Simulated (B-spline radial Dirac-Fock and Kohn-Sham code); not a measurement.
## Conversion-electron coefficients: Np, 335 keV

Z = 93 (neptunium), transition energy 335 keV. Method: a Dirac-Hartree-Slater potential of the neutral atom with a Latter tail (no hole, which puts coefficients of high multipoles low close above an edge), finite nucleus with surface currents. Computed with a radial B-spline solver. Subshells that would emit electrons below 1 keV are left out.

```tsv
subshell	electron energy (keV)	E1	E2	E4	M3	M4
K	216.33	0.0253	0.0621	0.396	3.93	8.50
L1	312.57	0.00346	0.0129	0.340	1.47	4.95
L2	313.40	0.000921	0.0354	2.21	0.333	1.43
L3	317.39	0.000552	0.0124	0.485	0.489	3.90
M1	329.26	0.000803	0.00327	0.104	0.395	1.42
M2	329.63	0.000235	0.00959	0.644	0.0961	0.429
M3	330.56	0.000149	0.00356	0.144	0.150	1.26
M4	331.15	4.14e-06	5.13e-05	0.0154	0.00286	0.0312
M5	331.34	4.54e-06	2.43e-05	0.00835	0.000653	0.0224
total		0.0319	0.145	4.68	7.11	23.1
```

**Question.** For a pure M4 transition, what fraction of decays emits a photon?

**Answer.** 1/(1 + α) = 0.0415 with the total α = 23.1; the total includes the outer subshells that are not listed.
